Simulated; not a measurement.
C8H14Pt, charge -1, doublet, at the geometry of the source list (the multiplicity is a formal guess) (core potentials on Pt) (a gas-phase anion, which may not be bound at this level). Base run: BLYP/def2-SV(P).

The program was given this input:
Input:
```yaml
crystal:
  periodic: [false, false, false]
  atoms:
    - {symbol: Pt, position_ang: [0.16180000, 0.05100000, 0.01550000]}
    - {symbol: C, position_ang: [-1.39160000, -1.62860000, 0.38650000]}
    - {symbol: C, position_ang: [-1.37300000, -1.34080000, -1.00580000]}
    - {symbol: C, position_ang: [-1.84130000, -0.01870000, -1.17920000]}
    - {symbol: C, position_ang: [-2.10100000, 0.53040000, 0.09820000]}
    - {symbol: C, position_ang: [-1.84340000, -0.47870000, 1.06440000]}
    - {symbol: H, position_ang: [-1.23010000, -2.59980000, 0.82940000]}
    - {symbol: H, position_ang: [-1.21520000, -2.06330000, -1.79310000]}
    - {symbol: H, position_ang: [-2.05930000, 0.45690000, -2.12360000]}
    - {symbol: H, position_ang: [-2.59460000, 1.47210000, 0.28690000]}
    - {symbol: H, position_ang: [-2.07700000, -0.41960000, 2.11710000]}
    - {symbol: C, position_ang: [0.96750000, 1.21530000, 1.51580000]}
    - {symbol: H, position_ang: [0.85600000, 0.66300000, 2.45400000]}
    - {symbol: H, position_ang: [0.37610000, 2.13480000, 1.57180000]}
    - {symbol: H, position_ang: [2.01590000, 1.48720000, 1.39820000]}
    - {symbol: C, position_ang: [1.14640000, 1.26460000, -1.32800000]}
    - {symbol: H, position_ang: [0.61060000, 2.21940000, -1.36410000]}
    - {symbol: H, position_ang: [1.07810000, 0.77940000, -2.30750000]}
    - {symbol: H, position_ang: [2.19560000, 1.46660000, -1.11470000]}
    - {symbol: C, position_ang: [1.86210000, -1.11470000, 0.10710000]}
    - {symbol: H, position_ang: [1.87550000, -1.74680000, -0.78490000]}
    - {symbol: H, position_ang: [1.77310000, -1.75130000, 0.99200000]}
    - {symbol: H, position_ang: [2.80770000, -0.57850000, 0.16400000]}
basis:
  gaussian:
    orbitals: def2-SV_P_.json
hamiltonian:
  xc: blyp
total_charge: -1
magnetization: {spin_polarized: true, initial_magnetization: 1}
```
The basis file holds def2-SV(P) in the JSON format of the Basis Set Exchange.

The base run was repeated with changes; each row names its change, and settings that it needs were set with it.

```tsv
change	basis functions	E (Eh)	core-seconds (rough)
base	165	-432.03107	60
basis = def2-SVP	214	-432.07550	70
basis = def2-SVPD	307	-432.11783	100
```

Totals compare only among sets that treat the same electrons; sets with core potentials leave the core out.

A gas-phase anion may not be bound at this level; its values then depend on the basis.
